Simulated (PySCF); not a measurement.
## Oscillator strengths, rates and cross-sections

Compound: C9H9N.
Geometry (PBE0-D3(BJ)/def2-SVP, Å), atoms numbered from 1 in this order:
```
atom  x, y, z in Å
C1     2.2670   -0.2331    2.0020
C2     1.9280    0.0400    0.8704
C3     1.5380    0.3787   -0.4633
C4     2.3219    1.3817   -1.1317
N5     2.9498    2.1917   -1.6729
C6     0.4869   -0.1878   -1.1039
C7    -0.4222   -1.2138   -0.5211
C8    -1.8083   -0.6506   -0.2780
C9    -2.8601   -1.0776   -0.9845
C10   -1.9099    0.3980    0.7870
H11    2.5760   -0.4711    3.0035
H12    0.2669    0.1576   -2.1189
H13   -0.4944   -2.0618   -1.2209
H14    0.0018   -1.5886    0.4247
H15   -2.7596   -1.8468   -1.7554
H16   -3.8613   -0.6744   -0.8097
H17   -1.2572    1.2580    0.5635
H18   -1.5746    0.0004    1.7596
H19   -2.9392    0.7652    0.8973
```

Computed with PySCF, TDDFT wB97X-D/def2-SVPD, vertical, gas phase, core orbitals frozen in the response.

Computed singlets with f of 0.002 or more:

```json
{"state": "S1", "ν̃ (cm⁻¹)": "41960", "f": "0.379"}
{"state": "S2", "ν̃ (cm⁻¹)": "42700", "f": "0.016"}
{"state": "S5", "ν̃ (cm⁻¹)": "52450", "f": "0.153"}
{"state": "S8", "ν̃ (cm⁻¹)": "58980", "f": "0.052"}
{"state": "S9", "ν̃ (cm⁻¹)": "59560", "f": "0.101"}
{"state": "S10", "ν̃ (cm⁻¹)": "59820", "f": "0.295"}
```

Q: Give A, τ, |μ| and ∫σ dE for each state.

A: For one non-degenerate pair of states in vacuum, A = 0.6670 f ν̃² s⁻¹ with ν̃ in cm⁻¹, τ = 1/A, |μ|² = 3f / (2ΔE) in atomic units, and the integrated cross-section is ∫σ dE = 109.76 f Mb·eV.

```
state  A (s⁻¹)       τ  |μ| (D)  ∫σ dE (Mb·eV)
   S1  4.5×10⁸  2.2 ns     4.38             42
   S2  2.0×10⁷   51 ns     0.90            1.8
   S5  2.8×10⁸  3.6 ns     2.49             17
   S8  1.2×10⁸  8.3 ns     1.37            5.7
   S9  2.4×10⁸  4.2 ns     1.90             11
  S10  7.0×10⁸  1.4 ns     3.24             32
```

Leading configurations: S1 H→L (91%); S2 H-1→L (55%); S5 H-3→L (68%); S8 H→L+5 (32%); S9 H→L+3 (47%); S10 H-1→L+2 (27%) (H = HOMO, L = LUMO).

Only emission to the ground state at the vertical energy is counted.

Q: Which computed singlets stay under f = 0.002?

A: S3 (5.58 eV, f 0.0011), S4 (6.01 eV, f 0.0002), S6 (6.57 eV, f 0.0008) and S7 (7.14 eV, f 0.0003).

Q: By what factor does the largest A in the list exceed the smallest?

A: S10 has 36 times the rate of S2.

Q: What is the integrated cross-section of all computed states together?

A: Σf = 0.999 over S1 to S10, so 109.76 × Σf ≈ 110 Mb·eV.

The vertical ionisation energy (ΔSCF) is 9.40 eV, 1.98 eV above S10.

One conformer stands for the species.

Time and hardware: the TDDFT wB97X-D/def2-SVPD run behind this (19 atoms in its input) took 7.3 min of wall time on one thread (processor not recorded).
